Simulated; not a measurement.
InMe2(TeMe) (C3H9InTe), relaxed as a singlet with RKS PBE-D4/def2-SVP, starting from the GFN2-xTB geometry. Force threshold 0.02 eV/Å.

In the def2 sets In, Te take a core potential; there is no spin–orbit coupling.

Start:

Cartesian coordinates in Å:
```
In -0.2714 -0.4138 -0.6086
C 1.5312 -1.7456 -0.4357
H 2.4340 -1.1363 -0.4087
H 1.5796 -2.4024 -1.3038
H 1.4767 -2.3519 0.4677
C -0.5026 1.1214 -2.2329
H -0.4595 0.6486 -3.2130
H 0.3107 1.8430 -2.1563
H -1.4545 1.6402 -2.1235
Te -2.1932 -0.5307 1.3699
C -0.7868 0.6784 2.5129
H 0.1736 0.1786 2.5861
H -1.1849 0.8252 3.5062
H -0.6530 1.6452 2.0398
```

```json
{"step": "1", "energy (eV)": "-15718.0108", "largest force component (eV/Å)": "0.960", "SCF passes": "20"}
{"step": "2", "energy (eV)": "-15718.0845", "largest force component (eV/Å)": "0.550", "SCF passes": "19"}
{"step": "3", "energy (eV)": "-15718.1274", "largest force component (eV/Å)": "0.148", "SCF passes": "19"}
{"step": "4", "energy (eV)": "-15718.1527", "largest force component (eV/Å)": "0.258", "SCF passes": "19"}
{"step": "5", "energy (eV)": "-15718.1853", "largest force component (eV/Å)": "0.334", "SCF passes": "20"}
{"step": "6", "energy (eV)": "-15718.2202", "largest force component (eV/Å)": "0.456", "SCF passes": "20"}
{"step": "7", "energy (eV)": "-15718.2693", "largest force component (eV/Å)": "0.449", "SCF passes": "20"}
{"step": "8", "energy (eV)": "-15718.3171", "largest force component (eV/Å)": "0.321", "SCF passes": "20"}
{"step": "9", "energy (eV)": "-15718.3467", "largest force component (eV/Å)": "0.245", "SCF passes": "20"}
{"step": "10", "energy (eV)": "-15718.3829", "largest force component (eV/Å)": "0.182", "SCF passes": "19"}
{"step": "11", "energy (eV)": "-15718.4049", "largest force component (eV/Å)": "0.106", "SCF passes": "19"}
{"step": "12", "energy (eV)": "-15718.4192", "largest force component (eV/Å)": "0.024", "SCF passes": "19"}
{"step": "13", "energy (eV)": "-15718.4218", "largest force component (eV/Å)": "0.090", "SCF passes": "19"}
{"step": "14", "energy (eV)": "-15718.4229", "largest force component (eV/Å)": "0.128", "SCF passes": "19"}
{"step": "15", "energy (eV)": "-15718.4248", "largest force component (eV/Å)": "0.051", "SCF passes": "20"}
{"step": "16", "energy (eV)": "-15718.4248", "largest force component (eV/Å)": "0.047", "SCF passes": "20"}
{"step": "17", "energy (eV)": "-15718.4251", "largest force component (eV/Å)": "0.022", "SCF passes": "20"}
{"step": "18", "energy (eV)": "-15718.4252", "largest force component (eV/Å)": "0.018", "SCF passes": "20"}
```

Force components are those of the run's own axes.

End:

```xyz
14

In   -0.126    0.182   -0.789
C     1.450   -1.221   -0.210
H     2.435   -0.728   -0.335
H     1.415   -2.111   -0.869
H     1.338   -1.538    0.843
C    -0.611    0.877   -2.803
H    -0.422    0.076   -3.544
H     0.031    1.747   -3.047
H    -1.671    1.192   -2.859
Te   -1.679    1.202    1.223
C    -0.657    0.203    2.889
H    -0.203   -0.742    2.542
H    -1.419   -0.012    3.661
H     0.118    0.875    3.298
```

By distances, no bond broke or formed. The bond that changes most is In1–C6, from 2.25 to 2.18 Å (atoms count from 1).

No frequencies were taken in this run, so the end may be a saddle point.

It took 38 s on 2 threads of AMD EPYC 7R13 on a shared host.
